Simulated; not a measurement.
Neutral nobelium inside a hard spherical wall (all orbitals vanish at R), configuration held at [Rn] 5f14 7s2 and not refilled when levels cross. Method: scalar-relativistic Kohn-Sham, LDA (Slater exchange, Perdew-Wang correlation), spin-polarised, spherical densities, finite nucleus; Fermi nuclear charge, rms radius 5.9 fm (estimated from 0.836 A^(1/3) + 0.57 fm); computed with a radial shooting solver on a logarithmic mesh with Libxc functionals. Eigenvalues in eV for spin up, with the zero of energy where the potential of the charges vanishes at infinity; a dash marks a level that is unbound or too diffuse for the functional's potential to be trusted. A positive occupied level is held by the wall or, in an anion where self-interaction has pushed it up, behind a barrier. The pressure on the wall is -dE/dV.

R (bohr)  E (hartree)  kinetic (hartree)    e(6s)    e(6p)   e(5f)   e(7s)  e(7p, empty)  e(6d, empty)  pressure (GPa)
free      -36524.2630          45117.354  -63.965  -25.899  -5.993  -4.331        -0.849        -0.426               0
20        -36524.2630          45117.354  -63.965  -25.899  -5.993  -4.331        -0.847        -0.425        < 0.0001
10        -36524.2618          45117.367  -63.879  -25.814  -5.908  -4.260        -0.476        -0.257          0.0294
6         -36524.1897          45117.809  -62.281  -24.265  -4.329  -2.370         3.736         1.798            4.90
4         -36523.5740          45120.663  -57.363  -19.703   0.719   7.509        20.980         8.878             130
3.5       -36522.8931          45123.745  -53.875  -16.391   4.483  16.224        34.526        14.179             383
3         -36521.2512          45130.999  -47.478   -9.865  11.646  34.101        60.201        24.337            1330
2.5       -36516.7249          45149.883  -34.588    4.817  26.357  74.595        113.66        46.271            5600

Timing: 8 timed runs behind this took 0.44 to 0.57 s of wall time each (median 0.48 s), on one thread (processor not recorded).
